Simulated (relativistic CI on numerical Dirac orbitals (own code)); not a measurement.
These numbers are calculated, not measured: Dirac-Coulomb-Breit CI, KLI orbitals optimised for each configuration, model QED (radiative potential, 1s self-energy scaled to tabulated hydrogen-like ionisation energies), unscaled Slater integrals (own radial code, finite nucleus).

The strongest absorption lines from the ground level of an ion, among the configurations computed and to levels below about 5540 eV (vacuum wavelength in nm, gf): 0.24365 (1), 0.24417 (0.62), 0.24558 (1.8), 0.24613 (0.69), 0.24687 (1.7), 0.26739 (0.95), 0.26817 (0.63), 1.1194 (1.6).

Problem. Which ion is it?
A. Ts XCII
B. Ds LXXXV
C. Lr LXXVIII
D. Ds LXXXIII

Solution. B. Ds LXXXV has 26 electrons and the ground level 3s²3p⁶3d⁸ ³F4; the strongest line goes to 3s²3p⁵3d⁸4s ³F°4. The pattern of lines fixes the number of electrons, and along that sequence the line energies rise steadily with the charge (about as its square where n changes within one kind of shell, about linearly where n is kept but much faster in heavy ions where fine structure, which grows about as Z⁴, sets the gap, and irregularly where shells cross), which fixes Z. Configurations outside the model, such as inner-shell arrays, can give stronger lines. At this charge energies of transitions that change n are usually good to better than 1 %, and those within a shell (Δn = 0) to a few per cent.

LS names give the leading component of a level, which can be under half, so a name can repeat, a term be missing and a line seem to break the LS rules.

Time and hardware: the run behind this took 0.68 s (wall time) on one thread (processor not recorded).
